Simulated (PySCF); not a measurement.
## Finite-field polarisability of Xe⁺ (xenon, charge +1)

[Kr] 4d10 5s2 5p5, 2P determinant. All numbers are calculated (PySCF 2.14, a scalar-relativistic core potential, in aug-cc-pVQZ-PP with ECP28MDF). Frozen: 4s2 4p6 4d10. Energy changes in a uniform field (μhartree):

```
axis  F (au)        HF       MP2      CCSD   CCSD(T)
   x  0.0034  -100.072  -100.957  -100.678  -100.899
   x  0.0068  -400.341  -403.886  -402.771  -403.658
   y  0.0033   -98.131   -99.218   -98.796   -99.094
   y  0.0066  -392.611  -396.966  -395.274  -396.468
```

By symmetry the remaining axis equals y.

Task: Derive α along x at CCSD(T) from the two fields.

Result: With ΔE = −αF²/2 − γF⁴/24, α = −(16 ΔE(F) − ΔE(2F))/(6F²) = 17.46 bohr³.

Task: And the mean polarisability at each level?

Result: The components xx, yy, zz at CCSD(T) are 17.46, 18.20, 18.20, the third axis being equal by symmetry to one of the two computed. Means: HF 17.78, MP2 17.97, CCSD 17.90, CCSD(T) 17.95 bohr³.
